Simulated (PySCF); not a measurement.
An equivalent PySCF input for At (astatine, neutral), [Xe] 4f14 5d10 6s2 6p5, 2P determinant, with a scalar-relativistic core potential:

```python
from pyscf import gto, scf, dft, mp, cc
import basis_set_exchange as bse
txt = bse.get_basis("aug-cc-pVDZ-PP", elements=["At"], fmt="nwchem", header=False)
cut = txt.index("\nECP")
mol = gto.M(atom="At 0 0 0", charge=0, spin=1, symmetry="D2h",
            basis=gto.basis.parse(txt[:cut]),
            ecp={"At": gto.basis.parse_ecp(txt[cut:])})
mf = dft.UKS(mol, xc="M06L")
mf.irrep_nelec = {'Ag': (4, 4), 'B1g': (1, 1), 'B2g': (1, 1), 'B3g': (1, 1), 'B1u': (2, 2), 'B2u': (2, 2), 'B3u': (2, 1)}
mf.kernel()
```

It reaches the same state as the run whose output follows, with an energy that differs only through the grid. The run itself started from symmetry-adapted Hartree-Fock orbitals and held the occupation by maximum overlap, on a logarithmic radial grid, so the iterations belong to that start.

```
SCF conv_tol = 1e-09
number electrons alpha = 13  beta = 12
XC functionals = M06L
    Y. Zhao and D. G. Truhlar.,  J. Chem. Phys. 125, 194101 (2006)
    Y. Zhao and D. G. Truhlar.,  J. Chem. Phys. 125, 194101 (2006)
    Y. Zhao and D. G. Truhlar.,  Theor. Chem. Acc. 120, 215 (2008)
cycle= 1 E= -262.585831311642  delta_E= -0.00443  |g|= 0.00468  |ddm|= 0.365
cycle= 2 E= -262.585841591182  delta_E= -1.03e-05  |g|= 0.000864  |ddm|= 0.0147
cycle= 3 E= -262.585841802093  delta_E= -2.11e-07  |g|= 0.000203  |ddm|= 0.00138
cycle= 4 E= -262.585841819757  delta_E= -1.77e-08  |g|= 6.06e-05  |ddm|= 0.000823
cycle= 5 E= -262.585841822068  delta_E= -2.31e-09  |g|= 2.01e-06  |ddm|= 0.000241
cycle= 6 E= -262.585841822071  delta_E= -2.96e-12  |g|= 4.02e-08  |ddm|= 7.97e-06
converged SCF energy = -262.585841822071  <S^2> = 0.75089365  2S+1 = 2.0008934
```

Energies and moments cover only the electrons outside the core potential. Spin-orbit coupling, absent here, splits the open shell strongly.

Cost: the PySCF run behind this took 0.92 s of wall time on one thread of Intel Xeon Platinum 8375C. The host was shared with other jobs, which can slow a run. Work shared with other runs, such as the integrals, isn't counted.
